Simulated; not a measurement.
The numbers below are computed, except where a source is named.
Tc2+, configuration [Kr] 4d5. Code: a radial shooting solver on a logarithmic mesh with Libxc functionals. Model: Dirac Kohn-Sham, BLYP, spin-unpolarised, spherical densities, point nucleus; open shells fill j = l - 1/2 first.

Normalised radial functions P(r) = r R(r) (large component), r in bohr:

```
   r/bohr * 3d5/2, o 4d3/2, + 4d5/2 (the largest magnitude, 1.59, reaches the edge; | marks zero, & curves that meet)
 0.001538                             &
 0.002295                             &
 0.003451                             &
 0.005149                             &
 0.007743                             &
  0.01164                             &
  0.01737                             &
  0.02612                             &
  0.03897                             &*
   0.0586                             |& *
  0.08742                             | &    *
   0.1315                             |   &        *
   0.1977                             |     &               *
   0.2949                             |     &                    *
   0.4435                             | &                    *
   0.6617                       &     |            *
    0.995                &            |   *
    1.484               &             |*
    2.232                    &        *
    3.357                         &   *
    5.008                            &*
```

3d5/2: eigenvalue -264.20 eV, 0 radial nodes, <r> = 0.401 bohr, 90 % of the charge inside 0.639 bohr. 4d3/2: eigenvalue -22.524 eV, 1 radial node at r = 0.501 bohr, <r> = 1.62 bohr, 90 % of the charge inside 2.56 bohr. 4d5/2: eigenvalue -22.217 eV, 1 radial node at r = 0.505 bohr, <r> = 1.64 bohr, 90 % of the charge inside 2.59 bohr.

The calculation behind this took 0.1 s of wall time on one thread (processor not recorded).
